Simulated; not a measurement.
Np+, 92 electrons, occupied as [Rn] 5f4 7s1 6f1 (not the ground configuration). Method: scalar-relativistic Kohn-Sham, PBE, spin-polarised, spherical densities, finite nucleus; open shells are filled with parallel spins first (spin-orbit coupling, left out, can overturn this in heavy ions); Fermi nuclear charge, rms radius 5.7436 fm; computed with a radial shooting solver on a logarithmic mesh with Libxc functionals.

Normalised radial functions P(r) = r R(r), r in bohr:

| r | 6p up | 7s up |
|---|---|---|
| 0.0007584 | 0.0015 | 0.0228 |
| 0.0008972 | 0.0019 | 0.0254 |
| 0.001061 | 0.0025 | 0.0282 |
| 0.001266 | 0.0033 | 0.0314 |
| 0.001497 | 0.0043 | 0.0345 |
| 0.001785 | 0.0057 | 0.0379 |
| 0.002112 | 0.0075 | 0.0412 |
| 0.002498 | 0.0097 | 0.0444 |
| 0.002979 | 0.0128 | 0.0475 |
| 0.003524 | 0.0165 | 0.0499 |
| 0.004168 | 0.0214 | 0.0517 |
| 0.00497 | 0.0278 | 0.0524 |
| 0.00588 | 0.0355 | 0.0515 |
| 0.006955 | 0.0451 | 0.0488 |
| 0.008294 | 0.0574 | 0.0433 |
| 0.009811 | 0.0714 | 0.0353 |
| 0.0117 | 0.0884 | 0.0234 |
| 0.01384 | 0.1065 | 0.0087 |
| 0.01637 | 0.1255 | -0.0088 |
| 0.01952 | 0.1446 | -0.0292 |
| 0.02309 | 0.1593 | -0.0488 |
| 0.02732 | 0.1670 | -0.0657 |
| 0.03257 | 0.1627 | -0.0768 |
| 0.03853 | 0.1417 | -0.0768 |
| 0.04558 | 0.1005 | -0.0631 |
| 0.05435 | 0.0346 | -0.0327 |
| 0.0643 | -0.0454 | 0.0091 |
| 0.07667 | -0.1340 | 0.0579 |
| 0.09069 | -0.2025 | 0.0959 |
| 0.1073 | -0.2303 | 0.1099 |
| 0.1279 | -0.1925 | 0.0859 |
| 0.1513 | -0.0858 | 0.0250 |
| 0.179 | 0.0700 | -0.0569 |
| 0.2135 | 0.2327 | -0.1304 |
| 0.2525 | 0.3196 | -0.1512 |
| 0.3011 | 0.2793 | -0.0975 |
| 0.3562 | 0.1056 | 0.0145 |
| 0.4214 | -0.1476 | 0.1392 |
| 0.5024 | -0.3879 | 0.2151 |
| 0.5944 | -0.4811 | 0.1861 |
| 0.7031 | -0.3769 | 0.0549 |
| 0.8384 | -0.0745 | -0.1373 |
| 0.9918 | 0.3031 | -0.2888 |
| 1.173 | 0.6449 | -0.3354 |
| 1.399 | 0.8609 | -0.2386 |
| 1.655 | 0.8928 | -0.0297 |
| 1.973 | 0.7713 | 0.2421 |
| 2.334 | 0.5745 | 0.4729 |
| 2.761 | 0.3694 | 0.6144 |
| 3.293 | 0.1973 | 0.6386 |
| 3.895 | 0.0911 | 0.5550 |
| 4.608 | 0.0346 | 0.4095 |
| 5.494 | 0.0099 | 0.2490 |
| 6.5 | 0.0023 | 0.1309 |
| 7.689 | 0.0004 | 0.0576 |
| 9.168 | 0.0000 | 0.0190 |
| 10.85 | 0.0000 | 0.0049 |
| 12.93 | 0.0000 | 0.0009 |
| 15.3 | 0.0000 | 0.0001 |
| 18.1 | 0.0000 | 0.0000 |
| 21.58 | 0.0000 | 0.0000 |
| 25.53 | 0.0000 | 0.0000 |

6p up: eigenvalue -35.681 eV, 4 radial nodes at r = 0.0586, 0.167, 0.383, 0.868 bohr, <r> = 1.75 bohr, 90 % of the charge inside 2.52 bohr. 7s up: eigenvalue -12.829 eV, 6 radial nodes at r = 0.0151, 0.0622, 0.160, 0.349, 0.741, 1.69 bohr, <r> = 3.45 bohr, 90 % of the charge inside 4.91 bohr.

Time and hardware: the run behind this took 0.41 s (wall time) on one thread (processor not recorded).
